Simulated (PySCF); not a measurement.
Predicted microwave data (PySCF, PBE0-D3(BJ)/def2-SVP geometry optimisation, gas phase) for one isomer of CH8GeSSi:

```
Rotational constants : A = 4418, B = 1358, C = 1143 MHz
Dipole components    : |μa| = 0.06 D, |μb| = 1.82 D, |μc| = 0.11 D
Inertial defect      : -44.28 u·Å²
κ                    : -0.87
```

Question: Which structure is it? (One computed conformer of each.)
A. `[CH3:1][SiH2:2][S:3][GeH3:4]` with C1–Si2–S3–Ge4 64°
B. `[SH:1][SiH2:2][CH2:3][GeH3:4]` with H–S1–Si2–C3 -64°, S1–Si2–C3–Ge4 -173°

Answer: A. It is C[SiH2][S][GeH3], an asymmetric top, point group C1. The candidates at the same level (rigid rotor, commonest isotopes):

```csv
SMILES,A (MHz),B (MHz),C (MHz),μa (D),μb (D),μc (D),Δ (u·Å²),point group,rotor
S[SiH2][CH2][GeH3],12998,734.6,713.9,0.98,0.90,0.89,-18.86,–,–
C[SiH2][S][GeH3],4418,1358,1143,0.06,1.82,0.11,-44.28,C1,asymmetric top
```

`S[SiH2][CH2][GeH3]` has A 194 % too high. No structure here is proved a minimum.

Of two timed runs behind this (PBE0-D3(BJ)/def2-SVP geometry optimisation; inputs of 12 atoms), the shorter needed 36 s of wall time and the longer 86 s, on one thread of Arm Neoverse N1 or Arm Neoverse V1. The hosts were shared with other jobs, which can slow a run.
